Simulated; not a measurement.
Reaction (cleavage of the B–Si bond): `FB[SiH]1C[SiH2]1` + H₂S → `FBS` + `C1[SiH2][SiH2]1`

Gas-phase electronic energies from the program, PBE0-D4/def2-TZVP geometries. CCSD(T)/CBS is the MP2 limit (def2-TZVPP, def2-QZVPP) plus CCSD(T) − MP2 in def2-TZVPP, frozen cores. This one scheme is used for every species. Functionals use def2-TZVPP. B3LYP here is the variant with VWN-RPA as its local correlation; programs differ in this. HSE06 is defined as in plane-wave codes. Each species was taken in one conformer, which may not be the lowest.

| level | ΔE (kJ/mol) | difference from CCSD(T)/CBS |
| --- | --- | --- |
| LDA (SPW92) | -85.8 | 2.4 |
| PBE-D4 | -81.6 | 6.6 |
| revPBE-D4 | -82.1 | 6.1 |
| BLYP-D4 | -83.3 | 4.9 |
| r2SCAN-D4 | -88.3 | -0.1 |
| B97M-V | -88.8 | -0.6 |
| B3LYP-D4 | -87.0 | 1.2 |
| r2SCAN0-D4 | -91.0 | -2.8 |
| HSE06-D4 | -85.8 | 2.4 |
| BHLYP-D4 | -91.8 | -3.6 |
| CAM-B3LYP-D4 | -91.1 | -2.9 |
| ωB97X-V | -90.5 | -2.3 |
| ωB97M-V | -91.9 | -3.7 |
| B2PLYP | -91.6 | -3.4 |
| PBE-QIDH | -92.3 | -4.1 |
| PBE | -83.4 | 4.8 |
| revPBE | -82.7 | 5.5 |
| BLYP | -86.1 | 2.1 |
| r2SCAN | -89.1 | -0.9 |
| B3LYP | -89.7 | -1.5 |
| r2SCANh | -90.3 | -2.1 |
| r2SCAN0 | -92.0 | -3.8 |
| HSE06 | -87.7 | 0.5 |
| BHLYP | -94.9 | -6.7 |
| CAM-B3LYP | -93.3 | -5.1 |
| LC-ωPBE | -91.7 | -3.5 |
| RPA@PBE/def2-TZVPP | -85.8 | 2.4 |
| HF/def2-SVP | -101.9 | -13.7 |
| MP2/def2-SVP | -101.2 | -13.0 |
| CCSD/def2-SVP | -96.7 | -8.5 |
| CCSD(T)/def2-SVP | -96.2 | -8.0 |
| HF/def2-TZVPP | -100.1 | -11.9 |
| MP2/def2-TZVPP | -94.1 | -5.9 |
| SCS-MP2/def2-TZVPP | -93.7 | -5.5 |
| CCSD/def2-TZVPP | -89.6 | -1.4 |
| CCSD(T)/def2-TZVPP | -88.3 | -0.1 |
| MP2/def2-QZVPP | -93.8 | -5.6 |
| HF/CBS(def2) | -99.6 | -11.4 |
| MP2/CBS(def2) | -93.9 | -5.7 |
| CCSD/CBS(def2) | -89.5 | -1.3 |
| CCSD(T)/CBS | -88.2 | 0 |

Largest T1 diagnostic among the species: 0.015.

In def2-TZVPP, CCSD(T) changes the Hartree–Fock value by +11.8 kJ/mol (the triples alone add +1.3 kJ/mol) and MP2 changes it by +6.0 kJ/mol. From BLYP to BHLYP (50 % exact exchange), in def2-TZVPP and without D4, ΔE moves by −8.8 kJ/mol.

CCSD(T)/CBS has its own doubt, a few kJ/mol and more with outer-core shells, so smaller differences from it don't rank the levels.

Wall-clock times of runs on species here (3 to 11 atoms): CCSD(T)/def2-SVP single point (4 runs), 0.15 to 4 s each on 2 to 4 threads; PBE0-D4/def2-TZVPP single point (4 runs), 0.25 to 3 s each on 2 to 4 threads; r2SCAN0-D4/def2-TZVPP single point (4 runs), 0.55 to 5.5 s each on 2 to 4 threads; B97M-V/def2-TZVPP single point (4 runs), 0.55 to 10 s each on 2 to 4 threads; PBE0-D4/def2-TZVP relaxation (4 runs), 0.6 to 45 s each on 2 to 4 threads; CCSD(T)/def2-QZVPP single point (2 runs), 8 s to 3.1 min each on 2 threads. They ran on AMD EPYC 7B13 or Arm Neoverse V2 (where recorded). Some hosts were shared, so the times are rough. The program was a development build.
